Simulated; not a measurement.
The numbers below are computed, except where a source is named.
Ionisation ladder of lawrencium, from Lr XLII to Lr XLIX. Each ion is in the ground configuration listed by NIST, and IE = E(next ion) - E(this ion). Level of theory: scalar-relativistic Kohn-Sham, PBEsol, spin-polarised, spherical densities, point nucleus; open shells are filled with parallel spins first (spin-orbit coupling, left out, can overturn this in heavy ions) (a radial shooting solver on a logarithmic mesh with Libxc functionals).

species	configuration	E (hartree)	IE, Delta-SCF (eV)	IE, NIST (eV)	kind	error (eV)
Lr XLII	[Kr] 4d10 4f14 5s2	-36664.7995	1783.2	1760	theory	+23.2
Lr XLIII	[Kr] 4d10 4f14 5s1	-36599.2671	1831.7	1810	theory	+21.7
Lr XLIV	[Kr] 4d10 4f14	-36531.9524	2179.1	2010	theory	+169.1
Lr XLV	[Kr] 4d10 4f13	-36451.8715	2257.7	2100	theory	+157.7
Lr XLVI	[Kr] 4d10 4f12	-36368.9044	2337.1	2190	theory	+147.1
Lr XLVII	[Kr] 4d10 4f11	-36283.0163	2417.5	2290	theory	+127.5
Lr XLVIII	[Kr] 4d10 4f10	-36194.1734	2498.8	2380	theory	+118.8
Lr XLIX	[Kr] 4d10 4f9	-36102.3426	2581.0	2470	theory	+111.0

Reference values: NIST Atomic Spectra Database (exp. = measured, semi-emp. = semi-empirical, theory = theoretical value adopted there). The ionisation energy per charge of the ion left behind rises most, in proportion, at Lr XLIV ([Kr] 4d10 4f14), from 42.598 to 49.525 eV. Open shells are spherical and high-spin; term and fine-structure splittings are not resolved. Spin-orbit splitting is averaged out at the scalar-relativistic level.

Run times: 9 timed runs behind this took 0.22 to 3.4 s of wall time each (median 0.24 s), on one thread (processor not recorded).
